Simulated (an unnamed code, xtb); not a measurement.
## C4H3BBrF: which of two isomers lies lower

We compare a, `FC1=CC=CB1Br`, a singlet, with b, `FB1C=CC(Br)=C1`, a singlet. Both are isolated molecules in the gas phase, relaxed with B3LYP/def2-SVP.

a (Å):

```xyz
10

C     1.0845   -0.3231   -1.3787
C     0.9783   -0.7955   -0.1256
C     1.8700    0.0132    0.7841
C     2.5520    0.9982    0.1532
B     2.1169    0.8937   -1.3412
Br    2.6579    1.9473   -2.8274
F     0.4420   -0.7918   -2.4464
H     0.3569   -1.6273    0.2124
H     1.9268   -0.2150    1.8538
H     3.2419    1.6813    0.6485
```

b (Å):

```xyz
10

C     1.1815   -0.9875   -0.0130
C     2.4436   -0.5475    0.1343
C     2.6220    0.8147   -0.5058
C     1.5070    1.3021   -1.0811
B     0.4455    0.1674   -0.8165
Br    4.3175    1.6422   -0.4280
F    -0.8219    0.1761   -1.1934
H     0.8191   -1.9442    0.3669
H     3.2766   -1.0487    0.6339
H     1.4353    2.2624   -1.5902
```

Quicker runs give these differences E(b) − E(a): GFN2-xTB −0.425 eV; HF/STO-3G −0.793 eV (at GFN2-xTB geometries); r2SCAN-D4/def2-SVP −0.994 eV (at GFN2-xTB geometries).

Q: Estimate E(b) − E(a) at the level CCSD(T)/def2-SVP + ΔMP2/def2-TZVPP.

A: Calculated at CCSD(T)/def2-SVP + ΔMP2/def2-TZVPP: E(b) − E(a) = −1.059 eV, so structure b lies lower.

The same difference at several levels:

| level | geometry | E(b) − E(a) (eV) | departure from the last row (eV) | job, with rough time for the two |
| --- | --- | --- | --- | --- |
| GFN2-xTB | GFN2-xTB | −0.425 | +0.634 | optimisation |
| HF/STO-3G | GFN2-xTB | −0.793 | +0.266 | single point, 1.2 s |
| r2SCAN-D4/def2-SVP | GFN2-xTB | −0.994 | +0.065 | single point, 6.3 s |
| B3LYP/def2-SVP | B3LYP/def2-SVP | −0.983 | +0.076 | optimisation, 75 s |
| HF/def2-SVP | B3LYP/def2-SVP | −0.949 | +0.110 | part of the CCSD(T) run |
| MP2/def2-SVP | B3LYP/def2-SVP | −1.063 | −0.004 | part of the CCSD(T) run |
| CCSD(T)/def2-SVP | B3LYP/def2-SVP | −0.985 | +0.074 | single point |
| CCSD(T)/def2-SVP + ΔMP2/def2-TZVPP | B3LYP/def2-SVP | −1.059 |  | single point, 2 min |

As drawn, b has 1 B–F, 1 C–Br in place of 1 C–F, 1 B–Br.

The levels shown agree on the order. The largest departure from CCSD(T)/def2-SVP + ΔMP2/def2-TZVPP is that of GFN2-xTB, 0.634 eV. The last row adds to CCSD(T) the change of the MP2 difference between the two basis sets, here −0.074 eV.

With thermal terms from frequencies at re-optimised GFN2-xTB minima (ideal gas, soft modes damped towards free rotors, one conformer each, 298.15 K, 1 atm): on the last row, ΔE + ΔZPE = −1.059, ΔH = −1.059, ΔG = −1.056 eV.

The correlated steps freeze 15 core orbitals; the filled d shell of Br is correlated, in a basis made for valence electrons. Run with the unnamed code, xtb 6.7.1; the last row on 2 threads of Intel(R) Xeon(R) Platinum 8259CL CPU @ 2.50GHz (Skylake/Cascade Lake) on a shared host.
